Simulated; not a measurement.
FNa (SMILES [F][Na]), singlet, at a GFN2-xTB geometry (such geometries of metal compounds can be far from the true shape).

Input for the program:
Input:
```yaml
crystal:
  periodic: [false, false, false]
  atoms:
    - {symbol: Na, position_ang: [-0.00000000, -0.00000000, -0.78691227]}
    - {symbol: F, position_ang: [0.00000000, 0.00000000, 0.96178167]}
basis:
  gaussian:
    orbitals: cc-pVTZ
hamiltonian:
  xc: pbe
```

**Question.** What does this run give for the total energy, number of basis functions?

**Answer.** 
```json
{
 "total_energy": "-261.996361 Ha",
 "number_of_basis_functions": "64"
}
```
